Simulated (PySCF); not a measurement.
# Steps of a relaxation of [ThON]−

[ThON]− (singlet; a saddle point, relaxed within its symmetry). PySCF 2.14.0, RKS PBE0, Th Stuttgart RSC 1997 with ECP60, O def2-SVP, N def2-SVP; non-relativistic Hamiltonian with scalar-relativistic core potentials where named; density fitting; no spin-orbit coupling. Origin of the start: template. Columns: position (Å) and force (eV/Å). Energies are counted from the last step; some of the 5 steps are shown. Forces carry noise of the integration grid, about 0.01 to 0.03 eV/Å.

Run from Python with OMP_NUM_THREADS=2. Where DIIS fails, smearing, a level shift and second-order steps follow.
It took 31 s on 2 threads of Intel(R) Xeon(R) Platinum 8259CL CPU @ 2.50GHz (Skylake/Cascade Lake) (shared host), from the converged density of the start.

```xyz
3
step 0  E = 0.502 eV
Th    0.0000    0.0000   -0.0155     0.00    0.00   -2.23
O     0.0000    0.0000    1.8093     0.00    0.00    5.39
N     0.0000    0.0000   -1.8090     0.00    0.00   -3.16
```

```xyz
3
step 1  E = 0.017 eV
Th    0.0000    0.0000   -0.0342     0.00    0.00   -0.89
O     0.0000    0.0000    1.9163     0.00    0.00    0.95
N     0.0000    0.0000   -1.8974     0.00    0.00   -0.05
```

```xyz
3
step 3  E = 0.000 eV
Th    0.0000    0.0000   -0.0465     0.00    0.00   -0.03
O     0.0000    0.0000    1.9409     0.00    0.00    0.02
N     0.0000    0.0000   -1.9097     0.00    0.00    0.01
```

Question: Where does the relaxation end?

Answer: It converges at step 4 in C∞v:
```xyz
3
step 4  E = 0
Th    0.0000    0.0000   -0.0468
O     0.0000    0.0000    1.9413
N     0.0000    0.0000   -1.9098
```

Question: How did the contacts change?

Answer: 
| contact | start (Å) | end (Å) |
| --- | --- | --- |
| Th1–O2 (O) | 1.825 | 1.988 |
| Th1–N3 (N) | 1.793 | 1.863 |
